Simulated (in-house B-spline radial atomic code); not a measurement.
Spin-orbit splittings of orbital energies (j = l + 1/2 less j = l - 1/2) and ratios of mean radii (lower j over upper j) along the 70-electron series, configuration [Xe] 4f14 5d2. Computed with a radial B-spline atomic code at the basis-set limit: Dirac-Hartree-Fock, average of the configuration, finite nuclei.

For ions that NIST doesn't list, the configuration is carried over from the isoelectronic series.

```json
{"ion": "Md31+", "Z": "101", "splitting of 4p (eV)": "410.94", "radius ratio of 4p": "0.88053", "splitting of 4f (eV)": "20.579", "radius ratio of 4f": "0.98344", "splitting of 5d (eV)": "21.439", "radius ratio of 5d": "0.97492"}
{"ion": "No32+", "Z": "102", "splitting of 4p (eV)": "435.91", "radius ratio of 4p": "0.87776", "splitting of 4f (eV)": "21.838", "radius ratio of 4f": "0.98316", "splitting of 5d (eV)": "22.921", "radius ratio of 5d": "0.97452"}
{"ion": "Lr33+", "Z": "103", "splitting of 4p (eV)": "462.24", "radius ratio of 4p": "0.87492", "splitting of 4f (eV)": "23.152", "radius ratio of 4f": "0.98287", "splitting of 5d (eV)": "24.474", "radius ratio of 5d": "0.97412"}
{"ion": "Rf34+", "Z": "104", "splitting of 4p (eV)": "490.03", "radius ratio of 4p": "0.872", "splitting of 4f (eV)": "24.522", "radius ratio of 4f": "0.98257", "splitting of 5d (eV)": "26.098", "radius ratio of 5d": "0.97371"}
{"ion": "Db35+", "Z": "105", "splitting of 4p (eV)": "519.34", "radius ratio of 4p": "0.869", "splitting of 4f (eV)": "25.95", "radius ratio of 4f": "0.98228", "splitting of 5d (eV)": "27.797", "radius ratio of 5d": "0.97329"}
{"ion": "Sg36+", "Z": "106", "splitting of 4p (eV)": "550.27", "radius ratio of 4p": "0.86592", "splitting of 4f (eV)": "27.438", "radius ratio of 4f": "0.98197", "splitting of 5d (eV)": "29.572", "radius ratio of 5d": "0.97286"}
{"ion": "Bh37+", "Z": "107", "splitting of 4p (eV)": "582.9", "radius ratio of 4p": "0.86277", "splitting of 4f (eV)": "28.988", "radius ratio of 4f": "0.98166", "splitting of 5d (eV)": "31.426", "radius ratio of 5d": "0.97243"}
{"ion": "Hs38+", "Z": "108", "splitting of 4p (eV)": "?", "radius ratio of 4p": "?", "splitting of 4f (eV)": "?", "radius ratio of 4f": "?", "splitting of 5d (eV)": "?", "radius ratio of 5d": "?"}
{"ion": "Mt39+", "Z": "109", "splitting of 4p (eV)": "653.64", "radius ratio of 4p": "0.85619", "splitting of 4f (eV)": "32.277", "radius ratio of 4f": "0.98103", "splitting of 5d (eV)": "35.379", "radius ratio of 5d": "0.97153"}
{"ion": "Ds40+", "Z": "110", "splitting of 4p (eV)": "691.97", "radius ratio of 4p": "0.85276", "splitting of 4f (eV)": "34.02", "radius ratio of 4f": "0.9807", "splitting of 5d (eV)": "37.483", "radius ratio of 5d": "0.97107"}
{"ion": "Rg41+", "Z": "111", "splitting of 4p (eV)": "?", "radius ratio of 4p": "?", "splitting of 4f (eV)": "?", "radius ratio of 4f": "?", "splitting of 5d (eV)": "?", "radius ratio of 5d": "?"}
{"ion": "Cn42+", "Z": "112", "splitting of 4p (eV)": "?", "radius ratio of 4p": "?", "splitting of 4f (eV)": "?", "radius ratio of 4f": "?", "splitting of 5d (eV)": "?", "radius ratio of 5d": "?"}
{"ion": "Fl44+", "Z": "114", "splitting of 4p (eV)": "868", "radius ratio of 4p": "0.83805", "splitting of 4f (eV)": "41.686", "radius ratio of 4f": "0.97936", "splitting of 5d (eV)": "46.802", "radius ratio of 5d": "0.96915"}
{"ion": "Mc45+", "Z": "115", "splitting of 4p (eV)": "918.41", "radius ratio of 4p": "0.8341", "splitting of 4f (eV)": "43.784", "radius ratio of 4f": "0.97901", "splitting of 5d (eV)": "49.37", "radius ratio of 5d": "0.96865"}
{"ion": "Lv46+", "Z": "116", "splitting of 4p (eV)": "971.67", "radius ratio of 4p": "0.83003", "splitting of 4f (eV)": "45.958", "radius ratio of 4f": "0.97866", "splitting of 5d (eV)": "52.039", "radius ratio of 5d": "0.96815"}
{"ion": "Ts47+", "Z": "117", "splitting of 4p (eV)": "1028.01", "radius ratio of 4p": "0.82584", "splitting of 4f (eV)": "48.209", "radius ratio of 4f": "0.9783", "splitting of 5d (eV)": "54.809", "radius ratio of 5d": "0.96764"}
{"ion": "Og48+", "Z": "118", "splitting of 4p (eV)": "1087.61", "radius ratio of 4p": "0.82152", "splitting of 4f (eV)": "50.54", "radius ratio of 4f": "0.97794", "splitting of 5d (eV)": "57.685", "radius ratio of 5d": "0.96712"}
```

Problem. Fill in the row of Hs38+.

Solution. splitting of 4p (eV): 617.34; radius ratio of 4p: 0.85952; splitting of 4f (eV): 30.6; radius ratio of 4f: 0.98135; splitting of 5d (eV): 33.36; radius ratio of 5d: 0.97198.

Problem. Fill in the row of Rg41+.

Solution. splitting of 4p (eV): 732.46; radius ratio of 4p: 0.84924; splitting of 4f (eV): 35.831; radius ratio of 4f: 0.98037; splitting of 5d (eV): 39.674; radius ratio of 5d: 0.9706.

Problem. Fill in the row of Cn42+.

Solution. splitting of 4p (eV): 775.19; radius ratio of 4p: 0.84562; splitting of 4f (eV): 37.711; radius ratio of 4f: 0.98004; splitting of 5d (eV): 41.957; radius ratio of 5d: 0.97013.

Problem. With what power of Z does the column «splitting of 5d (eV)» change over this range?

Solution. A fit of the logarithm of its size against log Z from Z = 101 to 118 has slope 6.35. An unscreened hydrogenic electron would give 4 at low Z; screening makes the apparent power larger near the neutral end, and relativity raises it again at high Z.

Run times: 17 timed runs behind this took 0.72 to 1.8 s of wall time each (median 1.2 s), on one thread (processor not recorded).
